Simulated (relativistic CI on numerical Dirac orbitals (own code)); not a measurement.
One change at a time: Pu XXXV

Base calculation: Dirac-Coulomb-Breit CI, separate exchange-only KLI orbitals for each configuration, a model potential for QED, unscaled Slater integrals.

Configurations in the expansion (outside the closed core [Ar] 3d10 4s2): 4p6 4d10 4f14, 4p6 4d10 4f13 5s, 4p6 4d10 4f12 5s2, 4p6 4d10 4f13 5p, 4p6 4d10 4f12 5s 5p, 4p6 4d10 4f13 5d, 4p6 4d10 4f12 5p2, 4p6 4d10 4f12 5s 5d, 4p6 4d9 4f13 5s2, 4p6 4d9 4f14 5s, 4p6 4d10 4f12 5p 5d, 4p6 4d10 4f13 5f, 4p6 4d9 4f13 5s 5p, 4p6 4d10 4f13 6s, 4p6 4d9 4f14 5p, 4p6 4d10 4f12 5d2, 4p6 4d10 4f13 6p, 4p6 4d10 4f13 5g, 4p6 4d9 4f13 5p2, 4p6 4d9 4f13 5s 5d, 4p6 4d10 4f13 6d, 4p6 4d8 4f14 5s2, 4p5 4d10 4f13 5s2, 4p6 4d9 4f14 5d, 4p6 4d9 4f13 5p 5d, 4p6 4d10 4f13 6f, 4p6 4d10 4f13 7s, 4p6 4d8 4f14 5s 5p, 4p5 4d10 4f14 5s, 4p5 4d10 4f13 5s 5p, 4p6 4d10 4f13 7p, 4p6 4d9 4f13 5d2, 4p6 4d9 4f14 5f, 4p6 4d8 4f14 5p2, 4p5 4d10 4f13 5p2, 4p6 4d8 4f14 5s 5d. Levels of other configurations are missing.

Variants: (1) one mean potential for all configurations. Shifts of the energy above 4p6 4d10 4f14 1S_0, in eV, for the lowest level and the first level of each name with at least 55 % of one term (blank where a level changes its place among those of its configuration and J or its character, or is not in the variant):

```tsv
Level	Base	Δ(1)
4p6 4d10 4f14 1S_0	0.000	0.000
4p6 4d10 4f13 5s 3F°_4	181.640	-0.622
4p6 4d10 4f13 5s 3F°_2	194.731	-0.622
4p6 4d10 4f13 5p 3D_3	254.707	-0.631
4p6 4d10 4f13 5p 3G_3	267.950	-0.627
4p6 4d10 4f13 5p 3G_5	341.242	-0.613
4p6 4d10 4f13 5p 3F_4	344.622	-0.611
4p6 4d10 4f13 5p 3D_1	352.737	-0.608
4p6 4d10 4f12 5s2 3H_6	372.176	+0.738
4p6 4d10 4f12 5s2 3F_4	373.760	+0.715
4p6 4d10 4f12 5s2 3H_5	384.683	+0.867
4p6 4d10 4f12 5s2 3F_3	387.072	+0.846
4p6 4d10 4f12 5s2 3P_0	388.536	+0.615
4p6 4d10 4f12 5s2 3P_2	392.216	+0.807
```

At this charge energies of transitions that change n are usually good to better than 1 %, and those within a shell (Δn = 0) to a few per cent.

Ionisation energy from one configuration of each of the two ions, the ground ones as tabulated or assumed: base 1434.84 eV. The NIST ASD value (theoretical) is 1340 ± 70 eV. The gap of more than 2 % comes from missing correlation, or from a tabulated value that is itself an estimate.

LS names give the leading component of a level, which can be under half, so a name can repeat, a term be missing and a line seem to break the LS rules.

Run times: of two timed runs behind this, the shorter took 9.6 s of wall time and the longer 12 s, on one thread (processor not recorded).
